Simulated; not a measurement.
Values are calculated unless marked as measured or tabulated.
Lu XII, configuration [Kr] 4d10 4f(5/2: 6, 7/2: 4) 5s2 5p(1/2: 2, 3/2: 0) (not the ground configuration).

Code: a radial shooting solver on a logarithmic mesh with Libxc functionals. Model: Dirac Kohn-Sham, BLYP, spin-unpolarised, spherical densities, finite nucleus; Fermi nuclear charge, rms radius 5.37 fm.

Energy parts (Ry):
| part | energy |
|---|---|
| total | -29084.6781 |
| kinetic | 32424.7558 |
| electron-nucleus | -71351.8507 |
| Hartree | 10431.9631 |
| exchange-correlation | -589.5463 |

Orbitals (lengths in bohr, moments of r in powers of bohr):
1s1/2: occ. 2; eigenvalue (Ry) -4657.766; <r> 0.01932; <r^2> 0.0005122
2s1/2: occ. 2; eigenvalue (Ry) -806.0012; <r> 0.08125; <r^2> 0.007862
2p1/2: occ. 2; eigenvalue (Ry) -770.1930; <r> 0.06740; <r^2> 0.005641
2p3/2: occ. 4; eigenvalue (Ry) -688.0411; <r> 0.07502; <r^2> 0.006850
3s1/2: occ. 2; eigenvalue (Ry) -195.4059; <r> 0.2122; <r^2> 0.05159
3p1/2: occ. 2; eigenvalue (Ry) -179.5339; <r> 0.2020; <r^2> 0.04752
3p3/2: occ. 4; eigenvalue (Ry) -162.0125; <r> 0.2162; <r^2> 0.05422
3d3/2: occ. 4; eigenvalue (Ry) -135.0069; <r> 0.1898; <r^2> 0.04235
3d5/2: occ. 6; eigenvalue (Ry) -131.1826; <r> 0.1942; <r^2> 0.04420
4s1/2: occ. 2; eigenvalue (Ry) -51.69014; <r> 0.4744; <r^2> 0.2542
4p1/2: occ. 2; eigenvalue (Ry) -45.19890; <r> 0.4804; <r^2> 0.2626
4p3/2: occ. 4; eigenvalue (Ry) -41.11555; <r> 0.5114; <r^2> 0.2972
4d3/2: occ. 4; eigenvalue (Ry) -30.39278; <r> 0.5284; <r^2> 0.3228
4d5/2: occ. 6; eigenvalue (Ry) -29.62958; <r> 0.5387; <r^2> 0.3352
4f5/2: occ. 6; eigenvalue (Ry) -16.25872; <r> 0.5916; <r^2> 0.4214
4f7/2: occ. 4; eigenvalue (Ry) -16.11577; <r> 0.5975; <r^2> 0.4295
5s1/2: occ. 2; eigenvalue (Ry) -17.99036; <r> 1.030; <r^2> 1.182
5p1/2: occ. 2; eigenvalue (Ry) -15.79055; <r> 1.091; <r^2> 1.328
5p3/2: occ. 0; eigenvalue (Ry) -14.93150; <r> 1.149; <r^2> 1.472

The highest occupied level is 5p1/2 at -214.84 eV. Summed over all electrons, <r^2> = 15.70 bohr^2, which gives a Langevin (diamagnetic) susceptibility term of -12.4 x 10^-6 cm^3/mol. The density falls to 0.001 e/bohr^3 at r = 2.23 bohr.

Run time: the calculation behind this took 0.19 s on one thread (processor not recorded).
